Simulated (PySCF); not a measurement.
Predicted microwave data (PBE0-D3(BJ)/def2-SVP geometry optimisation, gas phase (PySCF 2.14.0)) for one isomer of C5H12N2Si:

```
Rotational constants : A = 4466, B = 888.0, C = 787.7 MHz
Dipole components    : |μa| = 1.21 D, |μb| = 0.05 D, |μc| = 1.10 D
Inertial defect      : -40.69 u·Å²
κ                    : -0.95
```

Task: Which structure is it? (One computed conformer of each.)
A. `[CH2:1]=[N:2][C@@H:3]1[CH2:4][CH2:5][N:6]([SiH3:7])[CH2:8]1` with C1–N2–C3–C4 -125°, N2–C3–C4–C5 -110°, C3–C4–C5–N6 -30°, C4–C5–N6–Si7 -158°, C5–N6–C8–C3 -37°
B. `[CH3:1]/[N:2]=[CH:3]/[C@@H:4]1[CH2:5][NH:6][SiH2:7][CH2:8]1` with N2–C3–C4–C5 -123°, C3–C4–C5–N6 -80°, C4–C5–N6–Si7 -28°, C5–N6–Si7–C8 6°, N6–Si7–C8–C4 17°
C. `[CH2:1]1[CH2:2][N:3]([CH:4]2[CH2:5][CH2:6]2)[SiH2:7][NH:8]1` with C2–N3–C4–C5 144°, N8–C1–C2–N3 36°, C1–C2–N3–C4 167°, N3–C4–C5–C6 -110°, C2–N3–Si7–N8 6°

Result: A. It is C=N[C@@H]1CCN([SiH3])C1, a near-prolate asymmetric top, point group C1. The candidates at the same level (rigid rotor, commonest isotopes):

```
                 SMILES  A (MHz)  B (MHz)  C (MHz)  μa (D)  μb (D)  μc (D)  Δ (u·Å²)  point group                        rotor
C=N[C@@H]1CCN([SiH3])C1     4466    888.0    787.7    1.21    0.05    1.10    -40.69           C1  near-prolate asymmetric top
C/N=C/[C@@H]1CN[SiH2]C1     3439    933.5    888.1    0.60    0.60    0.85   -119.25           C1  near-prolate asymmetric top
    C1CN(C2CC2)[SiH2]N1     3491     1261     1013    0.53    0.70    0.33    -46.63           C1               asymmetric top
```

`C1CN(C2CC2)[SiH2]N1` has B 42 % too high; `C/N=C/[C@@H]1CN[SiH2]C1` has A 23 % too low. No structure here is proved a minimum.

Time and hardware: 3 timed runs behind this (PBE0-D3(BJ)/def2-SVP geometry optimisation; inputs of 20 atoms) needed 1.9 to 7 min of wall time each, on one thread of various AMD EPYC, Arm Neoverse and Intel Xeon processors. The hosts were shared with other jobs.
